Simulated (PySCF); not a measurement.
Isomers of C6H9FOSi, from PBE0-D3(BJ)/def2-SVP geometry optimisation, gas phase in PySCF 2.14.0. One conformer each, no zero-point energy, no frequencies.

Question: Which is lowest in electronic energy at this level?
A. `[CH:1]#[C:2][C@@H:3]1[CH2:4][O:5][CH2:6][C@@H:7]([F:8])[SiH2:9]1` with C2–C3–C4–O5 176°, C3–C4–O5–C6 75°, C4–O5–C6–C7 -70°, O5–C6–C7–F8 -66°: A = 2472, B = 992.0, C = 804.5 MHz, dipole 2.01 D
B. `[CH3:1][C:2]#[C:3][Si@@:4]1([F:5])[CH2:6][CH2:7][CH2:8][O:9]1` with C3–Si4–C6–C7 144°, Si4–C6–C7–C8 -37°, C6–C7–C8–O9 39°, C7–C8–O9–Si4 -20°: A = 2661, B = 747.3, C = 702.5 MHz, dipole 2.93 D
C. `[CH:1]#[C:2][C@@H:3]1[CH2:4][O:5][CH2:6][C@H:7]([F:8])[SiH2:9]1` with C2–C3–C4–O5 180°, C3–C4–O5–C6 74°, C4–O5–C6–C7 -76°, O5–C6–C7–F8 -179°: A = 2523, B = 943.8, C = 727.6 MHz, dipole 0.93 D
D. `[CH2:1]=[CH:2][Si@@H:3]([C:4]#[C:5][CH2:6][F:7])[O:8][CH3:9]` with C1–C2–Si3–C4 119°, C2–Si3–O8–C9 -173°: A = 1845, B = 627.7, C = 488.1 MHz, dipole 1.42 D

Answer: B. That is `CC#C[Si@@]1(F)CCCO1`, 81.4 kcal/mol below the next.

```json
{"SMILES": "CC#C[Si@@]1(F)CCCO1", "mapped SMILES": "[CH3:1][C:2]#[C:3][Si@@:4]1([F:5])[CH2:6][CH2:7][CH2:8][O:9]1", "E (Eh)": "-697.71900", "relative (kcal/mol)": "0.0", "relative (kJ/mol)": "0.0", "dipole (D)": "2.93"}
{"SMILES": "C=C[Si@@H](C#CCF)OC", "mapped SMILES": "[CH2:1]=[CH:2][Si@@H:3]([C:4]#[C:5][CH2:6][F:7])[O:8][CH3:9]", "E (Eh)": "-697.58934", "relative (kcal/mol)": "81.4", "relative (kJ/mol)": "340.4", "dipole (D)": "1.42"}
{"SMILES": "C#C[C@@H]1COC[C@@H](F)[SiH2]1", "mapped SMILES": "[CH:1]#[C:2][C@@H:3]1[CH2:4][O:5][CH2:6][C@@H:7]([F:8])[SiH2:9]1", "E (Eh)": "-697.56566", "relative (kcal/mol)": "96.2", "relative (kJ/mol)": "402.6", "dipole (D)": "2.01"}
{"SMILES": "C#C[C@@H]1COC[C@H](F)[SiH2]1", "mapped SMILES": "[CH:1]#[C:2][C@@H:3]1[CH2:4][O:5][CH2:6][C@H:7]([F:8])[SiH2:9]1", "E (Eh)": "-697.56439", "relative (kcal/mol)": "97.0", "relative (kJ/mol)": "405.9", "dipole (D)": "0.93"}
```

As drawn, the lowest has an Si–O bond and an Si–F bond, which the highest lacks.

Time and hardware: 4 timed runs behind this (PBE0-D3(BJ)/def2-SVP geometry optimisation; inputs of 18 atoms) took 2.3 to 5 min of wall time each, on one thread of various AMD EPYC and Arm Neoverse processors. The hosts were shared with other jobs, which can slow a run.
